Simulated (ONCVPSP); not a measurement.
# berkelium (Bk), ONCV: configuration errors across variants

```json
{"Element": "berkelium (Bk)", "Generator": "ONCVPSP 4.0.1", "Type": "optimised norm-conserving Vanderbilt (ONCV)", "Functional": "PBE", "Relativity": "fully relativistic", "Frozen core": "[Xe] 4f14", "Valence charge": "29", "Reference configuration": "5d10 5f9 6s2 6p6 7s1 7p1", "Partial waves": "6s+7s: rc 2.00 bohr, ncon 4, nbas 8, qcut 4.9 1/bohr, 2 projectors; 6p+7p: rc 2.65 bohr, ncon 3, nbas 6, qcut 5.1 1/bohr, 2 projectors; 5d: rc 0.95 bohr, ncon 3, nbas 7, qcut 10 1/bohr, 1 projector; 5f: rc 1.70 bohr, ncon 4, nbas 7, qcut 10.8 1/bohr, 2 projectors, debl 2.2 Ha", "Local potential": "polynomial inside 0.65 bohr (lpopt 3, dvloc0 6 Ha)", "Core correction": "polynomial model core, fcfact 0.6"}
```

Open shells are filled in proportion to 2j + 1.

All-electron excitation energies from the reference (eV): (1) 5d10 5f9 6s2 6p6 7s2 7p0 -3.133; (2) 5d10 5f9 6s2 6p6 7s1 7p0 3.415; (3) 5d10 5f9 6s2 6p6 7s0 7p0 15.606; (4) 5d10 5f8 6s2 6p6 6d1 7s2 7p0 0.835.

4 further variants failed, have other tests or another functional or relativity, and are left out.

A true bound ghost makes a file unfit for plane-wave use even where its test errors are small: the radial tests pick states by their node count and pass the ghost by.

Errors AE − PS in meV (a dash: test not solved or not reliable):

| change | (1) | (2) | (3) | (4) | bound ghosts | GHOST(+) flags above zero |
| --- | --- | --- | --- | --- | --- | --- |
| base | -0.8 | +0.3 | +1.3 | +223 | s, p3/2, p1/2 | s, f7/2, f5/2 |
| s: qcut 2.8 | -1.0 | +0.2 | +1.1 | +227 | s, p3/2, p1/2 | s, f7/2, f5/2 |
| f: nbas 8 | -0.8 | +0.3 | +1.3 | +223 | s, p3/2, p1/2 | s, f7/2, f5/2 |
| p: rc 3.28 | -0.9 | +0.2 | +0.9 | +226 | s, p3/2, p1/2 | s, f7/2, f5/2 |
| local potential polynomial inside 0.65 bohr (lpopt 3, dvloc0 -1.5 Ha) | -0.7 | +0.3 | +1.2 | +250 | s, p3/2, p1/2 | s, f7/2, f5/2 |
| local potential polynomial inside 0.75 bohr (lpopt 1, dvloc0 6 Ha) | -0.8 | +0.3 | +1.3 | +185 | s, p3/2, p1/2 | s, f7/2, f5/2 |

**Question.** Give the same row for: f: ncon 3, nbas 6.

**Answer.** -0.8, +0.3, +1.3, +226; bound ghosts: s, p3/2, p1/2; GHOST(+) flags above zero: s, f7/2, f5/2.

Time and hardware: 6 timed runs behind this needed 18 to 19 s of wall time each (median 18 s), on one thread (processor not recorded).
